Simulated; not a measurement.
Two isomers of C2H7BF2Si: A = `C[SiH2]C(F)BF`, B = `C[SiH2]CB(F)F`.

Gas-phase electronic energies from the program, PBE0-D4/def2-TZVP geometries. CCSD(T)/CBS is the MP2 limit (def2-TZVPP, def2-QZVPP) plus CCSD(T) − MP2 in def2-TZVPP, frozen cores. Functionals use def2-TZVPP. B3LYP here is the variant with VWN-RPA as its local correlation; programs differ in this. Each species was taken in one conformer, which may not be the lowest.

**Question.** Which isomer does CCSD(T)/CBS put lower? Give the gap. (An estimate is asked.)

**Answer.** Computed: B, by 285.9 kJ/mol.

**Question.** Give E(B) − E(A) in kJ/mol with HF/def2-TZVPP, B3LYP-D4, PBE0-D4, CCSD/def2-TZVPP, MP2/def2-TZVPP, B3LYP, CCSD(T)/def2-TZVPP. (An estimate is asked.)

**Answer.** Computed: HF/def2-TZVPP -286.1, B3LYP-D4 -275.3, PBE0-D4 -280.9, CCSD/def2-TZVPP -287.8, MP2/def2-TZVPP -297.4, B3LYP -275.1, CCSD(T)/def2-TZVPP -287.1. None reverses the order clearly.

Largest T1 diagnostic: 0.012.

From PBE to PBE0 (25 % exact exchange), in def2-TZVPP and without D4, E(B) − E(A) moves by −9.4 kJ/mol.

Wall-clock times of runs on species here (13 atoms): PBE0-D4/def2-TZVPP single point (2 runs), 3.6 to 6.5 s each; PBE0-D4/def2-TZVP relaxation (2 runs), 25 to 38 s each. They ran on one NVIDIA H100 GPU, with 2 threads of AMD EPYC 7R13. The hosts and some GPUs were shared, and the program was a development build.
